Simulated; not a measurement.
# Molecular dynamics of C₂H₇FSSi

Input file:

```yaml
crystal:
  periodic: [false, false, false]
  atoms:
    - { symbol: Si, position_ang: [-0.2238, -0.4617, -0.0374] }
    - { symbol: F, position_ang: [1.2494, -0.7419, -1.3645] }
    - { symbol: S, position_ang: [-0.7376, -2.3991, -0.542] }
    - { symbol: H, position_ang: [0.7, -1.8124, -1.4331] }
    - { symbol: C, position_ang: [0.7825, -0.018, 1.5044] }
    - { symbol: C, position_ang: [-1.0568, 1.0663, -0.7839] }
    - { symbol: H, position_ang: [1.5963, 0.6557, 1.2523] }
    - { symbol: H, position_ang: [1.2126, -0.9047, 1.961] }
    - { symbol: H, position_ang: [0.1629, 0.4713, 2.2512] }
    - { symbol: H, position_ang: [-1.5947, 0.8151, -1.6943] }
    - { symbol: H, position_ang: [-1.7702, 1.5015, -0.0881] }
    - { symbol: H, position_ang: [-0.3206, 1.8281, -1.0256] }
magnetization:
  spin_polarized: true
basis:
  gaussian: { orbitals: STO-3G }
hamiltonian:
  xc: r2scan
md:
  timestep: 0.5
  n_steps: 150
  ensemble: nve
  temperature: 300.0
  initial_velocities: maxwell_boltzmann
  seed: 560459
```

Command:

```bash
$ dft run input.yaml --threads 1 --pin off --max-ram 2048MiB --backend cpu --events-out ev --progress --plain --runs-dir out
```

It starts from a rough guess of a transition structure, not a stationary point.

Output, in part (warnings, one step line in 5):

```
md step     0: t =     0.00 fs  T =   300.0 K  F+E_penalty+E_count = -23338.76473581 eV  E_kin = 0.387780 eV  conserved = -23338.37695581 eV  (27 SCF iters)
md step     5: t =     2.50 fs  T =   122.7 K  F+E_penalty+E_count = -23338.53194107 eV  E_kin = 0.158596 eV  conserved = -23338.37334535 eV  (25 SCF iters)
md step    10: t =     5.00 fs  T =   214.1 K  F+E_penalty+E_count = -23338.65247786 eV  E_kin = 0.276714 eV  conserved = -23338.37576384 eV  (30 SCF iters)
md step    15: t =     7.50 fs  T =   288.8 K  F+E_penalty+E_count = -23338.74692933 eV  E_kin = 0.373307 eV  conserved = -23338.37362200 eV  (28 SCF iters)
md step    20: t =    10.00 fs  T =   594.9 K  F+E_penalty+E_count = -23339.14710248 eV  E_kin = 0.768949 eV  conserved = -23338.37815351 eV  (27 SCF iters)
md step    25: t =    12.50 fs  T =   575.9 K  F+E_penalty+E_count = -23339.11720005 eV  E_kin = 0.744392 eV  conserved = -23338.37280788 eV  (28 SCF iters)
md step    30: t =    15.00 fs  T =   954.2 K  F+E_penalty+E_count = -23339.61174220 eV  E_kin = 1.233400 eV  conserved = -23338.37834216 eV  (27 SCF iters)
md step    35: t =    17.50 fs  T =   926.5 K  F+E_penalty+E_count = -23339.57183952 eV  E_kin = 1.197638 eV  conserved = -23338.37420140 eV  (28 SCF iters)
md step    40: t =    20.00 fs  T =  1047.0 K  F+E_penalty+E_count = -23339.73079437 eV  E_kin = 1.353376 eV  conserved = -23338.37741877 eV  (27 SCF iters)
md step    45: t =    22.50 fs  T =   909.4 K  F+E_penalty+E_count = -23339.55332691 eV  E_kin = 1.175495 eV  conserved = -23338.37783158 eV  (27 SCF iters)
md step    50: t =    25.00 fs  T =   530.7 K  F+E_penalty+E_count = -23339.05988334 eV  E_kin = 0.685923 eV  conserved = -23338.37396077 eV  (27 SCF iters)
md step    55: t =    27.50 fs  T =   559.5 K  F+E_penalty+E_count = -23339.09852852 eV  E_kin = 0.723255 eV  conserved = -23338.37527394 eV  (27 SCF iters)
md step    60: t =    30.00 fs  T =   826.7 K  F+E_penalty+E_count = -23339.44478802 eV  E_kin = 1.068606 eV  conserved = -23338.37618248 eV  (28 SCF iters)
md step    65: t =    32.50 fs  T =  1227.2 K  F+E_penalty+E_count = -23339.96287756 eV  E_kin = 1.586326 eV  conserved = -23338.37655182 eV  (27 SCF iters)
md step    70: t =    35.00 fs  T =  1336.9 K  F+E_penalty+E_count = -23340.10519455 eV  E_kin = 1.728024 eV  conserved = -23338.37717054 eV  (28 SCF iters)
md step    75: t =    37.50 fs  T =  1248.7 K  F+E_penalty+E_count = -23339.99049775 eV  E_kin = 1.614062 eV  conserved = -23338.37643562 eV  (28 SCF iters)
md step    80: t =    40.00 fs  T =  1155.5 K  F+E_penalty+E_count = -23339.87062283 eV  E_kin = 1.493587 eV  conserved = -23338.37703574 eV  (28 SCF iters)
md step    85: t =    42.50 fs  T =   882.3 K  F+E_penalty+E_count = -23339.51374856 eV  E_kin = 1.140479 eV  conserved = -23338.37326953 eV  (24 SCF iters)
md step    90: t =    45.00 fs  T =  1015.3 K  F+E_penalty+E_count = -23339.69117939 eV  E_kin = 1.312360 eV  conserved = -23338.37881896 eV  (29 SCF iters)
md step    95: t =    47.50 fs  T =   761.2 K  F+E_penalty+E_count = -23339.35565855 eV  E_kin = 0.983878 eV  conserved = -23338.37178014 eV  (24 SCF iters)
md step   100: t =    50.00 fs  T =  1054.5 K  F+E_penalty+E_count = -23339.74260617 eV  E_kin = 1.363110 eV  conserved = -23338.37949648 eV  (28 SCF iters)
md step   105: t =    52.50 fs  T =   877.9 K  F+E_penalty+E_count = -23339.50792999 eV  E_kin = 1.134787 eV  conserved = -23338.37314324 eV  (28 SCF iters)
md step   110: t =    55.00 fs  T =  1133.1 K  F+E_penalty+E_count = -23339.84133847 eV  E_kin = 1.464676 eV  conserved = -23338.37666232 eV  (28 SCF iters)
md step   115: t =    57.50 fs  T =  1242.6 K  F+E_penalty+E_count = -23339.98256854 eV  E_kin = 1.606228 eV  conserved = -23338.37634004 eV  (28 SCF iters)
md step   120: t =    60.00 fs  T =  1336.0 K  F+E_penalty+E_count = -23340.10407636 eV  E_kin = 1.726884 eV  conserved = -23338.37719230 eV  (28 SCF iters)
md step   125: t =    62.50 fs  T =  1224.6 K  F+E_penalty+E_count = -23339.95825857 eV  E_kin = 1.582861 eV  conserved = -23338.37539785 eV  (27 SCF iters)
md step   129: t =    64.50 fs  T =  1051.4 K  F+E_penalty+E_count = -23339.73477694 eV  E_kin = 1.359019 eV  conserved = -23338.37575777 eV  (28 SCF iters)
Error: SIGTERM received: run cancelled behind 1014 evaluations of the mean field
```

The run was cut off at its time limit. The conserved energy stayed within 0.43 meV per atom of its start (net change 0.1 meV per atom), so the integration is sound. The system heated up, since it started high on the potential surface and ran downhill. The run was cut off by its time limit. A run of 0.065 ps of so small a system gives no equilibrium averages. The orbitals stay closed-shell, which can raise the energy where a bond breaks towards radicals; this wasn't checked here. Limits of this set-up: minimal basis.

The step under study would form F2–H4 and break Si1–F2, S3–H4. These pairs go: F2–H4 1.21 → 3.53 Å, Si1–F2 2.00 → 1.55 Å, S3–H4 1.79 → 1.49 Å. In the last frame they stand as before the step (other bonds may differ from the relaxed reactants and products). It ends as one piece, C2H7FSSi. Pairs count as bonded within 1.25 times the sum of covalent radii (0.12 Å more for H–H).

Last frame:

```xyz
12
Properties=species:S:1:pos:R:3
Si 0.160 -0.542 -0.405
F 1.404 -0.300 -1.296
S -0.974 -2.419 -0.324
H -0.555 -3.230 -1.506
C 0.589 -0.134 1.481
C -1.126 0.909 -0.664
H 0.887 0.899 1.628
H 1.277 -0.779 2.019
H -0.414 -0.158 1.975
H -1.488 1.078 -1.690
H -2.046 0.723 -0.061
H -0.654 1.826 -0.297
```

Time of the run: 27 min on 1 thread of Arm Neoverse N1, on a shared host, peak memory 0.18 GiB.
